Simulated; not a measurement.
ScMe3 (C3H9Sc), 13 atoms. Hardware: 4 threads of Intel Xeon on a shared host.

Correlated methods freeze 8 core orbitals; core or outer-core shells of Sc are correlated, in sets that lack core-valence functions.

Problem. How many basis functions does each of these runs have, and roughly what does it cost? HSE06-D4/def2-TZVP, charge 0 singlet, energy, from earlier orbitals; PBE0-D4/def2-TZVP, charge 1 doublet at the geometry of the charge 0 singlet, energy, from earlier orbitals; PBE-D4/def2-TZVP, charge 0 singlet, energy, from earlier orbitals; PBE-D4/def2-TZVP, charge 0 triplet at the geometry of the charge 0 singlet, energy, from earlier orbitals; r2SCANh-D4/def2-TZVP, charge 0 singlet, energy, from earlier orbitals; RPA@PBE/def2-TZVP, charge 0 singlet, energy, from earlier orbitals; PBE0-D4/def2-TZVP, charge 0 singlet, energy, from earlier orbitals; HF/STO-3G, charge 0 singlet, energy; PBE-D4/def2-TZVP, charge 1 doublet at the geometry of the charge 0 singlet, energy, from earlier orbitals; HF/def2-TZVP, charge 0 singlet, energy, from earlier orbitals; PBE0-D4/def2-SVP, charge 1 doublet at the geometry of the charge 0 singlet, energy with a search over starts; ωB97X-V/def2-TZVP, charge 0 singlet, energy, from earlier orbitals.

Solution. Other jobs shared the machine, so times can vary by a factor of up to 3. A dash marks memory too small to be measured apart from the calling script's.

```json
{"run": "HF/STO-3G, charge 0 singlet, energy", "functions": "42", "fitting or Cholesky vectors": "556", "wall time": "0.91 s", "peak host memory (GiB)": "–"}
{"run": "HF/def2-TZVP, charge 0 singlet, energy, from earlier orbitals", "functions": "192", "fitting or Cholesky vectors": "1774", "wall time": "4.2 s", "peak host memory (GiB)": "–"}
{"run": "PBE-D4/def2-TZVP, charge 0 singlet, energy, from earlier orbitals", "functions": "192", "fitting or Cholesky vectors": "1384", "wall time": "4.4 s", "peak host memory (GiB)": "–"}
{"run": "PBE0-D4/def2-TZVP, charge 0 singlet, energy, from earlier orbitals", "functions": "192", "fitting or Cholesky vectors": "1489", "wall time": "6.5 s", "peak host memory (GiB)": "–"}
{"run": "HSE06-D4/def2-TZVP, charge 0 singlet, energy, from earlier orbitals", "functions": "192", "fitting or Cholesky vectors": "1489", "wall time": "7 s", "peak host memory (GiB)": "–"}
{"run": "r2SCANh-D4/def2-TZVP, charge 0 singlet, energy, from earlier orbitals", "functions": "192", "fitting or Cholesky vectors": "1430", "wall time": "11 s", "peak host memory (GiB)": "–"}
{"run": "PBE-D4/def2-TZVP, charge 1 doublet at the geometry of the charge 0 singlet, energy, from earlier orbitals", "functions": "192", "fitting or Cholesky vectors": "1384", "wall time": "11 s", "peak host memory (GiB)": "–"}
{"run": "PBE-D4/def2-TZVP, charge 0 triplet at the geometry of the charge 0 singlet, energy, from earlier orbitals", "functions": "192", "fitting or Cholesky vectors": "1384", "wall time": "13 s", "peak host memory (GiB)": "–"}
{"run": "ωB97X-V/def2-TZVP, charge 0 singlet, energy, from earlier orbitals", "functions": "192", "fitting or Cholesky vectors": "1467", "wall time": "17 s", "peak host memory (GiB)": "0.59"}
{"run": "RPA@PBE/def2-TZVP, charge 0 singlet, energy, from earlier orbitals", "functions": "192", "fitting or Cholesky vectors": "1478", "wall time": "17 s", "peak host memory (GiB)": "–"}
{"run": "PBE0-D4/def2-TZVP, charge 1 doublet at the geometry of the charge 0 singlet, energy, from earlier orbitals", "functions": "192", "fitting or Cholesky vectors": "1489", "wall time": "31 s", "peak host memory (GiB)": "0.86"}
{"run": "PBE0-D4/def2-SVP, charge 1 doublet at the geometry of the charge 0 singlet, energy with a search over starts", "functions": "118", "fitting or Cholesky vectors": "1260", "wall time": "52 s", "peak host memory (GiB)": "–"}
```
